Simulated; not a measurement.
A nudged elastic band was laid between two geometries of Cl3HOSi + H2 (8 atoms, charge 0, multiplicity 1).

These are results of an electronic-structure code, RKS B3LYP-D4/def2-SVP, not measurements.

```yaml
movable_images: 7
climbing_image: yes
spring: 5.0 eV/Å²
optimiser: quadratic models (default)
start_path: through a guess of the saddle point
force_threshold: 0.03 eV/Å
iteration_limit: 60
end_points: relaxed
```

Initial state:

```xyz
8
Properties=species:S:1:pos:R:3
Si -0.300 0.426 -0.262
O 0.030 -0.023 1.283
H -0.713 -0.208 1.873
Cl 1.498 0.725 -1.177
Cl -1.409 2.157 -0.304
Cl -1.358 -1.034 -1.247
H 1.631 -2.739 2.188
H 1.353 -2.073 1.944
```

Final state:

```xyz
8
Properties=species:S:1:pos:R:3
Si 0.625 0.021 -0.347
O -0.253 -1.079 2.280
H -0.841 -0.334 2.468
Cl 1.463 0.736 -2.093
Cl -0.497 1.564 0.452
Cl -0.636 -1.530 -0.882
H 1.708 -0.412 0.542
H -0.839 -1.737 1.880
```

What changes between the two ends?

Bonds broken: Si1–O2, H7–H8. Bonds formed: Si1–H7, O2–H8. Cl3HOSi + H2 becomes Cl3HSi + H2O.

Give the energies along the band, and the barrier.

It converged. The highest image is number 4 of 0 to 8, 221.6 kJ/mol above the first end and 160.0 kJ/mol above the last; the last end lies 61.6 kJ/mol above the first. Neighbouring images differ by up to 1.7 eV, so the band resolves the path poorly. A vibrational analysis at the climbing image gives one clearly imaginary mode, 1403i cm⁻¹: a first-order saddle point. The orbitals stay closed-shell, which can raise the energy where a bond breaks towards radicals; this wasn't checked here.

```csv
image,path coordinate (Å),energy (kJ/mol),Si1–O2 (Å),H7–H8 (Å),Si1–H7 (Å)
0,0.00,0.0,1.64,0.76,4.44
1,0.91,0.4,1.64,0.76,4.00
2,1.83,4.2,1.64,0.76,3.27
3,2.74,53.7,1.66,0.76,2.41
4,3.66,221.6,1.82,1.11,1.69
5,4.89,117.5,2.74,1.79,1.47
6,6.12,77.2,3.42,2.60,1.47
7,7.36,70.1,3.25,3.16,1.46
8,8.60,61.6,2.98,3.17,1.47
```

What is the geometry of the highest image?


```xyz
8
Properties=species:S:1:pos:R:3
Si 0.131 -0.229 0.001
O 0.042 -0.247 1.823
H -0.690 0.060 2.390
Cl 1.853 0.462 -0.916
Cl -1.064 1.514 -0.085
Cl -1.082 -1.520 -1.084
H 0.977 -1.571 0.595
H 0.564 -1.239 1.575
```

The band took 45 iterations and about 19 core-minutes.

Time of the run: 9.6 min on 2 threads of Arm Neoverse V2, on a shared host, peak memory 0.27 GiB.
